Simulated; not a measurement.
Question: Coherent X-ray form factor from a spherical all-electron density. All-electron calculation, Dirac Kohn-Sham, PBE, spin-unpolarised, spherical densities, finite nucleus; Fermi nuclear charge, rms radius of each element as measured or else 0.836 A^(1/3) + 0.57 fm. Program: a radial shooting solver on a logarithmic mesh with Libxc functionals.

sin(theta)/lambda (1/angstrom),f0 (electrons)
0.05,80.748
0.1,80.002
0.15,78.792
0.2,77.163
0.25,75.177
0.3,72.902
0.4,67.776
0.5,62.339
0.6,57.035
0.8,47.798
1,40.723
1.25,34.162
1.5,29.085
2,21.447

The species is in the configuration that NIST lists as its ground one. Which atom or ion scatters so?

Answer: The lawrencium ion Lr22+, [Hg] 5f1. Extrapolating in s^2 from the first two rows gives f0(0) = 81.0, near the electron count 81; among species with that count, the fall with angle is slower the higher Z, and the table is that of Z = 103; from so few rows the species is fixed only to a neighbour or two.

Timing: the calculation behind this took 0.19 s of wall time on one thread (processor not recorded).
